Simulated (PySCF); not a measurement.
Ligands exchanged one at a time, Sn OCH3-SH. All species are isolated molecules in the gas phase. One relaxed conformer stands for each flexible species; it need not be the lowest. Strings in code marks are SMILES.

The four lowest singlet excitations (Tamm–Dancoff). These are PBE-D3(BJ)/def2-TZVP // PBE0-D3(BJ)/def2-SVP (PySCF) values and carry that method's errors. Excitations are Tamm–Dancoff values on a coarser integration grid. The basis has no diffuse functions, so Rydberg states are missing or too high.

| state | energy (eV) | wavelength (nm) | oscillator strength |
|---|---|---|---|
| S1 | 3.56 | 349 | 0.000 |
| S2 | 3.80 | 326 | 0.018 |
| S3 | 3.88 | 320 | 0.014 |
| S4 | 3.98 | 311 | 0.039 |

**Question.** Identify which member gives these states.
(A) `C[O][Sn]([SH])([O]C)[O]C`
(B) `C[O][Sn]([SH])([SH])[SH]`
(C) `C[O][Sn]([O]C)([O]C)[O]C`
(D) `[SH][Sn]([SH])([SH])[SH]`

**Answer.** B, `C[O][Sn]([SH])([SH])[SH]`
